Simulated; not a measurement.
Reactions of CH$_{8}$BNSi, SMILES `CNB[SiH3]`.

Computed with an electronic-structure code on PBE0-D4/def2-TZVP structures; ΔE is electronic, products minus reactants. CBS: MP2 limit from def2 TZ/QZ plus the TZ coupled-cluster correction, frozen cores. This one scheme is used for every species, atoms too. DFT in def2-TZVPP. Open shells (•) are unrestricted, without spin–orbit coupling. Spin–orbit coupling would lower the free atoms: a little for B, C, Si. Elements past krypton have def2 core potentials. Bonds to Br, Ga, In, Se are less sure, by a few kJ/mol each and by 10 to 20 or more in all where they break to atoms, as the def2 sets lack core-valence functions. Scalar relativity is left out up to krypton. Each species was taken in one conformer, which may not be the lowest.

```tsv
reaction	CCSD/CBS(def2) (kcal/mol)	ωB97M-V (kcal/mol)	r2SCAN-D4 (kcal/mol)
`CNB[SiH3]` → B• + C• + 8 H• + N• + Si•	984.4	1001.1	998.0
`CNB[SiH3]` + CH₃SH → `CSB[SiH3]` + CH₃NH₂	11.2	11.6	9.8
`CNB[SiH3]` + `CC(F)[SiH3]` → `CC(F)[SiH2][SiH3]` + `BNC`	-3.9	-3.8	-4.3
`CNB[SiH3]` + `[OH][Ga]([Br])[Br]` → `[SiH3][O][Ga]([Br])[Br]` + `BNC`	-27.8	-26.9	-25.0
`CNB[SiH3]` + HBr → `CNBBr` + SiH₄	-23.8	-23.8	-23.2
`CNB[SiH3]` + `CNC` → `CN(C)[SiH3]` + `BNC`	-14.0	-14.4	-12.5
`CNB[SiH3]` + `C[SeH]` → `C[Se]B[SiH3]` + CH₃NH₂	12.0	13.8	11.9
`CNB[SiH3]` → `BCN[SiH3]`	22.5	22.4	24.7
`CNB[SiH3]` + `[CH3][In]([NH2])[OH]` → `[CH3][In]([NH2])[O][SiH3]` + `BNC`	-30.9	-30.3	-28.8
`CNB[SiH3]` + `NBO` → `OBN[SiH3]` + `BNC`	-14.8	-14.6	-12.7
```

Q: Give the CCSD(T)/CBS values in the same order. (Estimate.)

A: Computed: 995.3, 10.6, -3.9, -26.8, -23.6, -13.7, 11.4, 23.5, -30.1, -14.3 kcal/mol.

Largest T1 diagnostic: 0.015, for `CSB[SiH3]`.

Wall-clock times of runs on species here (2 to 14 atoms): PBE0-D4/def2-TZVPP single point (21 runs), 0.35 to 12 s each on 2 to 4 threads, plus one NVIDIA H100 GPU for one of the runs; PBE0-D4/def2-TZVP vibrational analysis (20 runs), 3.5 s to 3.5 min each on 2 to 4 threads, plus one NVIDIA H100 GPU for 2 of the runs. They ran on various AMD EPYC, Arm Neoverse and Intel Xeon processors (where recorded). Some hosts and some GPUs were shared, so the times are rough. The program was a development build.
